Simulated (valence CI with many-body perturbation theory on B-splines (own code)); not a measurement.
**Th59+: electric-dipole lines**

Method: configuration interaction combined with many-body perturbation theory (CI+MBPT): three valence electrons over a frozen Dirac-Fock core [Ar] 3d10, radial functions for each j: 11 s, 11 p, 10 d, 8 f, 5 g, 2 h, with the one-electron correlation potential Σ1, the two-electron term Σ2, the three-electron term Σ3, Breit, model QED; selected CI, second order for the rest, scaled by the run's own slope (own B-spline code, finite nucleus).

No measured spectrum was set against this ion. As an estimate, large intervals hold to a few tenths of a per cent, small ones and those within an open d or f shell to about a per cent.

Lines 201 to 250 of 556 in falling wavelength, among levels below 1479.8 eV, chosen from the strongest by gf and those to the six lowest levels. Wavelengths and rates use the calculated energies. Electric multipoles are in the length gauge with retardation, E1 and E2 with the static RPA response of the core. Weak lines are less certain than strong ones. Lines between different terms over intervals too small for the method are left out, as are lines whose strength nearly cancels. Where a level lies close to another of its J and parity, the split of strength between their lines is uncertain. The highest levels of a list are the least certain.

Levels are named by their leading jj configuration (3d3/2^4 stands for four electrons in 3d with j = 3/2), which in mixed levels can hold well under half, so a name can repeat and another be missing. Letters in brackets count levels of one name in rising energy.

| λ vac (nm) | Upper | Lower | A (s⁻¹) | S (a.u.) |
| --- | --- | --- | --- | --- |
| 4.435 | (4p1/2 4d5/2^2) J=5/2 | (4p1/2 4p3/2 4d5/2) J=5/2 [a] | 5.79e+11 | 1.50e-01 |
| 4.431 | (4p1/2 4p3/2 4d5/2) J=5/2 [b] | (4p1/2 4p3/2^2) J=3/2 | 1.27e+12 | 3.28e-01 |
| 4.431 | (4s 4p3/2 4d5/2) J=7/2 [a] | (4s 4p3/2^2) J=5/2 | 6.82e+11 | 2.34e-01 |
| 4.431 | (4s 4d5/2 4f5/2) J=5/2 [b] | (4s 4d3/2 4d5/2) J=3/2 [b] | 2.48e+11 | 6.39e-02 |
| 4.417 | (4p1/2 4p3/2 4f7/2) J=7/2 [a] | (4p1/2 4p3/2 4d3/2) J=5/2 [b] | 4.21e+11 | 1.43e-01 |
| 4.413 | (4p1/2 4p3/2 4f5/2) J=1/2 | (4p1/2 4p3/2 4d3/2) J=1/2 [b] | 4.00e+11 | 3.40e-02 |
| 4.410 | (4p1/2 4d5/2^2) J=3/2 | (4p1/2 4p3/2 4d5/2) J=3/2 [a] | 5.61e+11 | 9.51e-02 |
| 4.409 | (4s 4p1/2 4f5/2) J=3/2 | (4s 4p1/2 4d3/2) J=1/2 | 4.06e+11 | 6.88e-02 |
| 4.408 | (4s 4d5/2 4f5/2) J=3/2 [b] | (4s 4d3/2 4d5/2) J=3/2 [b] | 4.00e+11 | 6.76e-02 |
| 4.404 | (4s^2 4f5/2) J=5/2 | (4s^2 4d3/2) J=3/2 | 3.88e+11 | 9.82e-02 |
| 4.402 | (4s 4p3/2 4f5/2) J=3/2 [b] | (4s 4p3/2 4d3/2) J=1/2 [b] | 4.63e+11 | 7.79e-02 |
| 4.402 | (4s 4d5/2 4f5/2) J=7/2 [b] | (4s 4p3/2 4f5/2) J=7/2 [a] | 2.36e+11 | 7.95e-02 |
| 4.402 | (4p3/2^2 4d5/2) J=5/2 [b] | (4p3/2^3) J=3/2 | 1.75e+12 | 4.41e-01 |
| 4.400 | (4s 4d3/2 4d5/2) J=7/2 [b] | (4s 4p3/2 4d3/2) J=5/2 [a] | 1.36e+11 | 4.58e-02 |
| 4.398 | (4s 4p3/2 4f5/2) J=5/2 | (4s 4p3/2 4d3/2) J=3/2 [b] | 4.86e+11 | 1.22e-01 |
| 4.392 | (4s 4d3/2 4f5/2) J=3/2 [a] | (4s 4d3/2^2) J=3/2 | 2.83e+11 | 4.74e-02 |
| 4.385 | (4s 4d5/2 4f5/2) J=1/2 | (4s 4p3/2 4f5/2) J=3/2 [a] | 4.62e+11 | 3.84e-02 |
| 4.384 | (4s 4d5/2 4f5/2) J=5/2 [b] | (4s 4d3/2 4d5/2) J=5/2 [c] | 2.42e+11 | 6.04e-02 |
| 4.380 | (4s 4p1/2 4d5/2) J=5/2 [b] | (4s 4p1/2 4p3/2) J=5/2 | 1.56e+11 | 3.88e-02 |
| 4.373 | (4p1/2 4d5/2^2) J=9/2 | (4p1/2 4p3/2 4d5/2) J=9/2 | 2.08e+11 | 8.59e-02 |
| 4.370 | (4s 4d3/2 4f5/2) J=3/2 [b] | (4s 4d3/2^2) J=1/2 | 4.30e+11 | 7.08e-02 |
| 4.364 | (4s 4d3/2 4f5/2) J=5/2 [a] | (4s 4d3/2^2) J=3/2 | 2.26e+11 | 5.55e-02 |
| 4.359 | (4s 4d3/2 4f5/2) J=5/2 [b] | (4s 4d3/2^2) J=5/2 | 2.74e+11 | 6.72e-02 |
| 4.354 | (4s 4d5/2 4f5/2) J=9/2 | (4s 4d3/2 4d5/2) J=9/2 | 3.04e+11 | 1.24e-01 |
| 4.349 | (4s 4p3/2 4f5/2) J=3/2 [a] | (4s 4p3/2 4d3/2) J=1/2 [a] | 3.25e+11 | 5.28e-02 |
| 4.346 | (4s 4p1/2 4d5/2) J=3/2 | (4s 4p1/2 4p3/2) J=5/2 | 2.69e+10 | 4.37e-03 |
| 4.346 | (4s 4d3/2 4f5/2) J=7/2 [b] | (4s 4d3/2^2) J=5/2 | 6.54e+11 | 2.12e-01 |
| 4.342 | (4s 4d5/2^2) J=3/2 | (4s 4p3/2 4d5/2) J=3/2 [a] | 4.33e+11 | 6.99e-02 |
| 4.341 | (4s 4d3/2 4f5/2) J=1/2 | (4s 4d3/2^2) J=1/2 | 6.80e+11 | 5.50e-02 |
| 4.338 | (4s 4p3/2 4f5/2) J=7/2 [b] | (4s 4p3/2 4d3/2) J=5/2 [b] | 8.54e+11 | 2.75e-01 |
| 4.338 | (4s 4d3/2 4d5/2) J=5/2 [b] | (4s 4p3/2 4d3/2) J=3/2 [a] | 5.50e+11 | 1.33e-01 |
| 4.330 | (4s 4d5/2^2) J=5/2 | (4s 4p3/2 4d5/2) J=5/2 [a] | 6.69e+11 | 1.61e-01 |
| 4.323 | (4s 4d5/2 4f5/2) J=7/2 [b] | (4s 4d3/2 4d5/2) J=7/2 [b] | 9.85e+10 | 3.14e-02 |
| 4.321 | (4s 4p3/2 4f5/2) J=7/2 [a] | (4s 4p3/2 4d3/2) J=5/2 [a] | 7.91e+11 | 2.52e-01 |
| 4.310 | (4s 4d5/2 4f5/2) J=3/2 [a] | (4s 4d3/2 4d5/2) J=3/2 [a] | 6.49e+11 | 1.03e-01 |
| 4.295 | (4s 4p3/2 4f7/2) J=9/2 [a] | (4s 4p3/2 4d3/2) J=7/2 | 7.50e+11 | 2.93e-01 |
| 4.295 | (4p1/2 4d5/2^2) J=7/2 | (4p1/2 4p3/2 4d5/2) J=7/2 [a] | 1.95e+11 | 6.10e-02 |
| 4.290 | (4s 4d5/2 4f5/2) J=5/2 [a] | (4s 4d3/2 4d5/2) J=5/2 [a] | 6.22e+11 | 1.46e-01 |
| 4.289 | (4s 4p3/2 4f5/2) J=1/2 | (4s 4p3/2 4d3/2) J=1/2 [a] | 4.74e+11 | 3.69e-02 |
| 4.283 | (4s 4d3/2 4d5/2) J=5/2 [c] | (4s 4p3/2 4d3/2) J=5/2 [a] | 2.58e+11 | 6.01e-02 |
| 4.277 | (4s 4d3/2 4d5/2) J=5/2 [c] | (4s 4p3/2 4d3/2) J=3/2 [a] | 2.69e+11 | 6.24e-02 |
| 4.274 | (4s 4p3/2 4f7/2) J=5/2 [a] | (4s 4p3/2 4d3/2) J=3/2 [b] | 1.60e+11 | 3.70e-02 |
| 4.267 | (4s 4p3/2 4d5/2) J=7/2 [b] | (4s 4p3/2^2) J=5/2 | 7.79e+11 | 2.39e-01 |
| 4.267 | (4s 4d5/2 4f5/2) J=7/2 [a] | (4s 4d3/2 4d5/2) J=7/2 [a] | 4.89e+11 | 1.50e-01 |
| 4.264 | (4p1/2 4p3/2 4f5/2) J=7/2 [b] | (4p1/2 4p3/2 4d3/2) J=5/2 [b] | 8.35e+11 | 2.56e-01 |
| 4.252 | (4p1/2^2 4f5/2) J=5/2 | (4p1/2^2 4d3/2) J=3/2 | 5.76e+11 | 1.31e-01 |
| 4.252 | (4s 4p1/2 4f5/2) J=7/2 | (4s 4p1/2 4d3/2) J=5/2 | 4.75e+11 | 1.44e-01 |
| 4.237 | (4p1/2 4p3/2 4f5/2) J=5/2 [a] | (4p1/2 4p3/2 4d3/2) J=3/2 [a] | 7.43e+11 | 1.67e-01 |
| 4.234 | (4s 4d3/2 4f5/2) J=5/2 [b] | (4s 4d3/2^2) J=3/2 | 7.48e+11 | 1.68e-01 |
| 4.232 | (4s 4d3/2 4d5/2) J=3/2 [b] | (4s 4p3/2 4d3/2) J=3/2 [a] | 2.29e+11 | 3.43e-02 |

Cost: the calculation behind this needed 1.9 min of wall time on one thread of AMD EPYC 7R43 (Zen 3). The host was shared with other jobs.
